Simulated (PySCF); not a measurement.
PySCF input (HF/def2-TZVPD):

```python
from pyscf import gto, scf, dft

mol = gto.M(
    atom='''
    C    -1.97981384    0.31345445    0.08106135
    C    -0.59520771    0.33550821    0.22445860
    C     0.41655720   -0.47129340   -0.27200996
    C     1.87146543   -0.19567638   -0.05193242
    H    -2.60393903    1.02062362    0.61400246
    H    -2.48447479   -0.44772868   -0.50777386
    H    -0.22722236    1.15471460    0.85683163
    H     0.16332696   -1.30682459   -0.92435528
    H     1.99224342    0.62843535    0.66328125
    H     2.44082811    0.10710347   -0.95719285
    H     2.44123108   -1.04828114    0.36574115
    ''',
    basis='def2-tzvpd',
    charge=-1,
    spin=0,
    verbose=4,
)

mf = scf.RHF(mol).density_fit(auxbasis='def2-universal-jkfit')
mf.conv_tol = 1e-9
mf.max_cycle = 100
mf.max_memory = 1500
mf.kernel()
if not mf.converged:
    mf = mf.newton()
    mf.kernel(mf.make_rdm1())
mf.analyze()
```

Output from the end of the SCF, as far as MO #107 of 211:

```
Extra cycle  E= -155.509427329267  delta_E= -1.03e-11  |g|= 1.48e-06  |ddm|= 6.46e-05
converged SCF energy = -155.509427329267
**** SCF Summaries ****
Total Energy =                        -155.509427329266884
Nuclear Repulsion Energy =             108.387330653663909
One-electron Energy =                 -429.646572643452828
Two-electron Energy =                  165.749814660521992
Two-electron Coulomb Energy =          189.129559954819371
DFT Exchange-Correlation Energy =      -23.379745294297379
HOMO-LUMO gap [eV] =                     5.886937019141187
**** MO energy ****
MO #1   energy= -11.0455221481779  occ= 2
MO #2   energy= -11.0284591741905  occ= 2
MO #3   energy= -10.9729712366487  occ= 2
MO #4   energy= -10.964067536806   occ= 2
MO #5   energy= -0.852804522319161 occ= 2
MO #6   energy= -0.769484238329628 occ= 2
MO #7   energy= -0.639250877239103 occ= 2
MO #8   energy= -0.523820872638382 occ= 2
MO #9   energy= -0.406056094541534 occ= 2
MO #10  energy= -0.394202014421274 occ= 2
MO #11  energy= -0.374977738926452 occ= 2
MO #12  energy= -0.324537665286331 occ= 2
MO #13  energy= -0.305291882043972 occ= 2
MO #14  energy= -0.267889859751079 occ= 2
MO #15  energy= -0.19260868495633  occ= 2
MO #16  energy= -0.011525658950891 occ= 2
MO #17  energy= 0.20481528799001   occ= 0
MO #18  energy= 0.223166404739669  occ= 0
MO #19  energy= 0.229794326983806  occ= 0
MO #20  energy= 0.249727012732929  occ= 0
MO #21  energy= 0.287972893528094  occ= 0
MO #22  energy= 0.296796847866458  occ= 0
MO #23  energy= 0.305861842821886  occ= 0
MO #24  energy= 0.33027022210359   occ= 0
MO #25  energy= 0.335092463599837  occ= 0
MO #26  energy= 0.338970779288766  occ= 0
MO #27  energy= 0.354206553436357  occ= 0
MO #28  energy= 0.363456792368639  occ= 0
MO #29  energy= 0.397295608571407  occ= 0
MO #30  energy= 0.403940026960952  occ= 0
MO #31  energy= 0.410237864396991  occ= 0
MO #32  energy= 0.413982565145169  occ= 0
MO #33  energy= 0.417688605789091  occ= 0
MO #34  energy= 0.424147168415482  occ= 0
MO #35  energy= 0.448314890499024  occ= 0
MO #36  energy= 0.461905661774342  occ= 0
MO #37  energy= 0.46817667484278   occ= 0
MO #38  energy= 0.482573494571116  occ= 0
MO #39  energy= 0.487507907672818  occ= 0
MO #40  energy= 0.499517872749516  occ= 0
MO #41  energy= 0.504570117741082  occ= 0
MO #42  energy= 0.518232300455211  occ= 0
MO #43  energy= 0.523143641829452  occ= 0
MO #44  energy= 0.52642261321534   occ= 0
MO #45  energy= 0.536671864623023  occ= 0
MO #46  energy= 0.551997988424364  occ= 0
MO #47  energy= 0.565146456621574  occ= 0
MO #48  energy= 0.567433938860177  occ= 0
MO #49  energy= 0.586080005729092  occ= 0
MO #50  energy= 0.590191401421266  occ= 0
MO #51  energy= 0.598605752431576  occ= 0
MO #52  energy= 0.600911813306932  occ= 0
MO #53  energy= 0.610876059446263  occ= 0
MO #54  energy= 0.621446291329484  occ= 0
MO #55  energy= 0.62965427552031   occ= 0
MO #56  energy= 0.635058362148971  occ= 0
MO #57  energy= 0.645751258676627  occ= 0
MO #58  energy= 0.651890683960796  occ= 0
MO #59  energy= 0.65386633390124   occ= 0
MO #60  energy= 0.666841713424617  occ= 0
MO #61  energy= 0.674727729358379  occ= 0
MO #62  energy= 0.686203380464838  occ= 0
MO #63  energy= 0.69136398246381   occ= 0
MO #64  energy= 0.711792733703725  occ= 0
MO #65  energy= 0.72494130850726   occ= 0
MO #66  energy= 0.734686328651368  occ= 0
MO #67  energy= 0.739231420561959  occ= 0
MO #68  energy= 0.750588236048122  occ= 0
MO #69  energy= 0.775765789452477  occ= 0
MO #70  energy= 0.781942909697457  occ= 0
MO #71  energy= 0.792283872927816  occ= 0
MO #72  energy= 0.821875315960157  occ= 0
MO #73  energy= 0.830862344290631  occ= 0
MO #74  energy= 0.881780610601458  occ= 0
MO #75  energy= 0.89711574227285   occ= 0
MO #76  energy= 0.905419541304759  occ= 0
MO #77  energy= 0.9401520731185    occ= 0
MO #78  energy= 0.947059382572397  occ= 0
MO #79  energy= 0.97806954649985   occ= 0
MO #80  energy= 0.985179443508294  occ= 0
MO #81  energy= 1.00994842837771   occ= 0
MO #82  energy= 1.02007515121501   occ= 0
MO #83  energy= 1.03117813663304   occ= 0
MO #84  energy= 1.03328922833258   occ= 0
MO #85  energy= 1.03707708407562   occ= 0
MO #86  energy= 1.04132051046902   occ= 0
MO #87  energy= 1.07592553298745   occ= 0
MO #88  energy= 1.08228758282733   occ= 0
MO #89  energy= 1.09523521054818   occ= 0
MO #90  energy= 1.11532378233134   occ= 0
MO #91  energy= 1.13354615849256   occ= 0
MO #92  energy= 1.14845783073553   occ= 0
MO #93  energy= 1.1767088278254    occ= 0
MO #94  energy= 1.20544331354168   occ= 0
MO #95  energy= 1.20863073269384   occ= 0
MO #96  energy= 1.24179606271918   occ= 0
MO #97  energy= 1.25398656887403   occ= 0
MO #98  energy= 1.31140384608786   occ= 0
MO #99  energy= 1.34452948109585   occ= 0
MO #100 energy= 1.40330702042442   occ= 0
MO #101 energy= 1.4274962110694    occ= 0
MO #102 energy= 1.44524649210555   occ= 0
MO #103 energy= 1.47895007898352   occ= 0
MO #104 energy= 1.56436696182143   occ= 0
MO #105 energy= 1.57141085245084   occ= 0
MO #106 energy= 1.59709961851409   occ= 0
MO #107 energy= 1.64198359186421   occ= 0
```
